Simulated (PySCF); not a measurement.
Compound: sulfolane, C4H8O2S.
SMILES with atom numbers: `[O:1]=[S:2]1(=[O:3])[CH2:4][CH2:5][CH2:6][CH2:7]1` (hydrogens: H8, H9 on C4; H10, H11 on C5; H12, H13 on C6; H14, H15 on C7)

The same species was optimised twice, with GFN2-xTB and with PBE0-D3(BJ)/def2-SVP (PySCF), and the same property calculations (PySCF, gas phase) were run on both structures.

```json
{"coordinate": "S2=O3 (Å)", "GFN2-xTB": "1.437", "PBE0-D3(BJ)/def2-SVP": "1.460", "change": "+0.023"}
{"coordinate": "O1=S2 (Å)", "GFN2-xTB": "1.437", "PBE0-D3(BJ)/def2-SVP": "1.460", "change": "+0.023"}
{"coordinate": "S2–C7 (Å)", "GFN2-xTB": "1.832", "PBE0-D3(BJ)/def2-SVP": "1.821", "change": "-0.011"}
{"coordinate": "S2–C4 (Å)", "GFN2-xTB": "1.832", "PBE0-D3(BJ)/def2-SVP": "1.822", "change": "-0.010"}
{"coordinate": "C4–C5 (Å)", "GFN2-xTB": "1.513", "PBE0-D3(BJ)/def2-SVP": "1.521", "change": "+0.008"}
{"coordinate": "C6–C7 (Å)", "GFN2-xTB": "1.513", "PBE0-D3(BJ)/def2-SVP": "1.520", "change": "+0.007"}
{"coordinate": "C5–C6 (Å)", "GFN2-xTB": "1.532", "PBE0-D3(BJ)/def2-SVP": "1.533", "change": "+0.001"}
{"coordinate": "O1–S2–O3 (°)", "GFN2-xTB": "117.4", "PBE0-D3(BJ)/def2-SVP": "121.2", "change": "+3.8"}
{"coordinate": "S2–C4–C5 (°)", "GFN2-xTB": "102.7", "PBE0-D3(BJ)/def2-SVP": "105.1", "change": "+2.4"}
{"coordinate": "S2–C7–C6 (°)", "GFN2-xTB": "102.7", "PBE0-D3(BJ)/def2-SVP": "105.1", "change": "+2.4"}
{"coordinate": "C4–S2–C7 (°)", "GFN2-xTB": "97.0", "PBE0-D3(BJ)/def2-SVP": "95.5", "change": "-1.5"}
{"coordinate": "O1–S2–C7 (°)", "GFN2-xTB": "110.0", "PBE0-D3(BJ)/def2-SVP": "109.0", "change": "-1.0"}
{"coordinate": "O1–S2–C4 (°)", "GFN2-xTB": "110.2", "PBE0-D3(BJ)/def2-SVP": "109.3", "change": "-0.9"}
{"coordinate": "O3–S2–C4 (°)", "GFN2-xTB": "110.1", "PBE0-D3(BJ)/def2-SVP": "109.3", "change": "-0.8"}
{"coordinate": "O3–S2–C7 (°)", "GFN2-xTB": "110.2", "PBE0-D3(BJ)/def2-SVP": "109.5", "change": "-0.7"}
```

Rotational constants: A = 3772, B = 2061, C = 1894 MHz (GFN2-xTB) against A = 3717, B = 2021, C = 1886 MHz (PBE0-D3(BJ)/def2-SVP). Point groups within 0.08 Å: C2 and C2. Atoms that the bonding makes alike are paired by their places after alignment.

On the GFN2-xTB structure: lowest singlet, TDDFT (eV) 7.32 [PBE0/def2-SVPD]; isotropic polarisability (au) 70.1 [PBE0/def2-SVPD]; HOMO (eV) -8.14 [PBE0/def2-SVPD]; LUMO (eV) 0.25 [PBE0/def2-SVPD]; dipole (D) 5.46 [PBE0/def2-SVPD]; HOMO (eV) -8.03 [PBE0/pcSseg-1]; LUMO (eV) 0.81 [PBE0/pcSseg-1]; dipole (D) 5.27 [PBE0/pcSseg-1]; GIAO shielding of O1/O3 (mean) (ppm) 96.1 [PBE0/pcSseg-1]; GIAO shielding of S2 (ppm) 155.1 [PBE0/pcSseg-1]; GIAO shielding of C4/C7 (mean) (ppm) 127.9 [PBE0/pcSseg-1]; GIAO shielding of C5/C6 (mean) (ppm) 159.8 [PBE0/pcSseg-1].

Q: What do these properties become on the PBE0-D3(BJ)/def2-SVP structure?

A: 
```
                                    property           level  on GFN2-xTB  on PBE0-D3(BJ)/def2-SVP  change
                  lowest singlet, TDDFT (eV)  PBE0/def2-SVPD         7.32                     7.29   -0.03
               isotropic polarisability (au)  PBE0/def2-SVPD         70.1                     71.2    +1.1
                                   HOMO (eV)  PBE0/def2-SVPD        -8.14                    -8.13   +0.01
                                   LUMO (eV)  PBE0/def2-SVPD         0.25                     0.25    0.00
                                  dipole (D)  PBE0/def2-SVPD         5.46                     5.38   -0.08
energy, GFN2-xTB geometry as zero (kcal/mol)  PBE0/def2-SVPD          0.0                     -2.8    -2.8
                                   HOMO (eV)   PBE0/pcSseg-1        -8.03                    -8.02   +0.01
                                   LUMO (eV)   PBE0/pcSseg-1         0.81                     0.79   -0.02
                                  dipole (D)   PBE0/pcSseg-1         5.27                     5.20   -0.07
energy, GFN2-xTB geometry as zero (kcal/mol)   PBE0/pcSseg-1          0.0                     -2.7    -2.7
        GIAO shielding of O1/O3 (mean) (ppm)   PBE0/pcSseg-1         96.1                     86.9    -9.2
                  GIAO shielding of S2 (ppm)   PBE0/pcSseg-1        155.1                    148.7    -6.4
        GIAO shielding of C4/C7 (mean) (ppm)   PBE0/pcSseg-1        127.9                    125.2    -2.7
        GIAO shielding of C5/C6 (mean) (ppm)   PBE0/pcSseg-1        159.8                    158.3    -1.5
```

The heavy atoms differ by 0.032 Å rms after alignment. Among bonds between heavy atoms O1=S2 and S2=O3 change most and about equally (+0.023 Å). Changes are differences of the printed values. Neither structure is proved a minimum here.

Wall times with 15 atoms in the input: PBE0/pcSseg-1 NMR shielding (2 runs), 17 to 33 s each; PBE0-D3(BJ)/def2-SVP geometry optimisation, 1.7 min; TDDFT PBE0/def2-SVPD (2 runs), 39 s to 5.6 min each. They ran on one thread (processor not recorded). The times give a sense of scale, and aren't a controlled comparison.
